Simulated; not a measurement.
Problem. These are the eigenvalues of the occupied orbitals of an atom or ion with whole-number occupations (eV). Method: Dirac Kohn-Sham, BLYP, spin-unpolarised, spherical densities, finite nucleus; Fermi nuclear charge, rms radius of each element as measured or else 0.836 A^(1/3) + 0.57 fm; computed with a radial shooting solver on a logarithmic mesh with Libxc functionals.

| orbital | eigenvalue |
|---|---|
| 1s1/2 | -98408.18 |
| 2s1/2 | -17940.02 |
| 2p1/2 | -17272.88 |
| 2p3/2 | -14521.68 |
| 3s1/2 | -4431.945 |
| 3p1/2 | -4126.891 |
| 3p3/2 | -3504.677 |
| 3d3/2 | -3005.543 |
| 3d5/2 | -2875.249 |
| 4s1/2 | -1089.323 |
| 4p1/2 | -954.4439 |
| 4p3/2 | -798.0008 |
| 4d3/2 | -578.7579 |
| 4d5/2 | -549.6082 |
| 4f5/2 | -263.3879 |
| 4f7/2 | -256.3421 |
| 5s1/2 | -244.0588 |
| 5p1/2 | -195.0550 |
| 5p3/2 | -162.2066 |
| 5d3/2 | -91.6284 |
| 5d5/2 | -87.1270 |
| 6s1/2 | -61.6572 |
| 6p1/2 | -48.5356 |
| 6p3/2 | -43.2630 |

Which element is it, and in what charge state? The configuration may be excited. Open shells, if any, are shared by 2j + 1.

Solution. Z = 86, radon, charge +4: Rn4+ in [Hg] 6p2. The list shows which subshells hold electrons but not how many an open one holds; the 1s level, -3616.4 hartree, gives Z - s = 85.0 by -(Z - s)^2/2, which with screening and relativity narrows Z to a few neighbours, and the depths of the outer levels then fix element, charge and occupations together.

The run behind this took 0.23 s (wall time) on one thread (processor not recorded).
